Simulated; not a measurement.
Wavefunction ladder for C₈H₄Hf (`C#[C][Hf]([C]#C)([C]#C)[C]#C`)

```xyz
13

C    -0.509    2.981   -1.520
C    -0.326    1.911   -0.972
Hf   -0.001    0.000   -0.001
C    -1.149   -0.083    1.837
C    -1.787   -0.131    2.871
C     2.106   -0.230    0.456
C     3.286   -0.359    0.718
C    -0.634   -1.598   -1.323
C    -0.990   -2.490   -2.067
H    -0.670    3.920   -2.001
H    -2.348   -0.173    3.778
H     4.323   -0.472    0.946
H    -1.302   -3.275   -2.720
```

Charge 0, multiplicity 1. Correlated methods include outer-core shells of Hf, which these sets cover unevenly. Hf takes the def2 core potential. Geometry: relaxed with PBE0-D4/def2-TZVP. Frozen core, restricted reference.

| basis | HF (Eh) | MP2 corr. | CCSD corr. | (T) | CCSD(T) total |
| --- | --- | --- | --- | --- | --- |
| def2-SVP | -352.30840 | -1.19788 | -1.23371 | -0.06122 | -353.60333 |
| def2-TZVPP | -352.68348 | -1.49537 | -1.51329 | -0.08699 | -354.28376 |
| def2-QZVPP | -352.69589 | -1.61601 | – | – | – |

Wall-clock times of runs on this molecule (13 atoms): PBE0-D4/def2-SVP single point, 3.6 s on 2 threads; PBE0-D4/def2-TZVP vibrational analysis, 4.4 min on one NVIDIA H100 GPU, with 2 threads. The processor was AMD EPYC 7R13. The hosts and some GPUs were shared, and the program was a development build.
